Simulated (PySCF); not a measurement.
Two-component Hartree-Fock for Fr⁷⁸⁺ (francium, charge +78)

Start: [He] 2s2 2p5; 2p1/2 filled at m_j = +1/2; 2p3/2 filled at m_j = -3/2, -1/2, +1/2, +3/2. Calculated with PySCF 2.14 in an uncontracted even-tempered set (16 s from 71 bohr⁻², ratio 2.4; 13 p from 92 bohr⁻², ratio 2.4; 5 d from 310 bohr⁻², ratio 2.6; 4 f from 470 bohr⁻², ratio 2.6): generalised Hartree-Fock with the X2C-1e Hamiltonian and a Gaussian nucleus; one run each with spin-orbit coupling (SO) screened by Boettger's factors, then bare. This is a chosen level, not necessarily the ground level.

```json
{"spinor shell": "1s1/2", "electrons": "2", "ε, screened SO (eV)": "-110062.5", "ε, bare SO (eV)": "-110062.5", "weight of nominal j (bare SO)": "1.000", "rms radius, bare SO (bohr)": "0.0166"}
{"spinor shell": "2s1/2", "electrons": "2", "ε, screened SO (eV)": "-26388.9", "ε, bare SO (eV)": "-26389.0", "weight of nominal j (bare SO)": "1.000", "rms radius, bare SO (bohr)": "0.0658"}
{"spinor shell": "2p1/2", "electrons": "1", "ε, screened SO (eV)": "-25862.7", "ε, bare SO (eV)": "-25930.8", "weight of nominal j (bare SO)": "1.000", "rms radius, bare SO (bohr)": "0.0550"}
{"spinor shell": "2p3/2", "electrons": "4", "ε, screened SO (eV)": "-22794.9", "ε, bare SO (eV)": "-22777.7", "weight of nominal j (bare SO)": "1.000", "rms radius, bare SO (bohr)": "0.0636"}
```

```csv
quantity,screened SO,bare SO
E (hartree),-15014.39992,-15014.34344
M_J,1/2,1/2
⟨J²⟩,0.750,0.750
⟨L²⟩,2.037,2.039
⟨S²⟩,0.787,0.789
```

Each row is a mean over spinors that exchange with the open shell spreads, by up to 25.547 eV (2p3/2).

Breit and QED terms are absent; they matter most for the inner s and p1/2 levels.

Densities and radii are taken from the X2C orbitals without a picture-change correction, which distorts them close to the nucleus.
